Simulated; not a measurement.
Reactions of `OB[NH][GaH2]`.

Calculated with an electronic-structure code (gas phase, PBE0-D4/def2-TZVP geometries, no zero-point term in ΔE). CBS: MP2 limit from def2 TZ/QZ plus the TZ coupled-cluster correction, frozen cores. This one scheme is used for every species. DFT in def2-TZVPP. For Br, Ga, Se outer-core shells are correlated without core-valence functions, which leaves a few kJ/mol of doubt a bond. Scalar relativity is left out up to krypton. Each species was taken in one conformer, which may not be the lowest. Close contacts that the SMILES don't draw, and that count in the energies: Ga···O 2.21 Å in `OB[NH][GaH2]`; Ga···O 2.10 Å in `[CH3][Al]([OH])[Se][GaH2]`.

```csv
reaction,CCSD/CBS(def2) (kcal/mol),MP2/CBS(def2) (kcal/mol),PBE-D4 (kcal/mol),r2SCAN-D4 (kcal/mol)
`OB[NH][GaH2]` + `[CH3][Al]([OH])[SeH]` → `[CH3][Al]([OH])[Se][GaH2]` + `NBO`,-27.1,-28.2,-28.5,-28.4
`OB[NH][GaH2]` + ethanol → `CC[O][GaH2]` + `NBO`,-5.5,-5.5,-7.9,-6.8
`OB[NH][GaH2]` + propane → `C[CH](C)[GaH2]` + `NBO`,16.1,15.9,13.8,16.8
`OB[NH][GaH2]` + `C=C(N)S` → `C=C(N)SBO` + `[NH2][GaH2]`,2.4,0.7,-1.5,1.1
`OB[NH][GaH2]` + `CBr` → `OBCBr` + `[NH2][GaH2]`,21.4,21.6,19.7,21.9
```

Q: Give the CCSD(T)/CBS values in the same order. (Estimate.)

A: the program gave: -27.2, -5.4, 16.1, 1.3, 21.3 kcal/mol.

Largest T1 diagnostic: 0.014, for `CC[O][GaH2]`.

Wall-clock times of runs on species here: PBE0-D4/def2-TZVP vibrational analysis (12 runs), 11 s to 3.2 min each. They ran on 2 to 4 threads of various AMD EPYC and Arm Neoverse processors (where recorded), plus one NVIDIA H100 GPU for one of the runs. Some shared hosts and GPUs; development build.
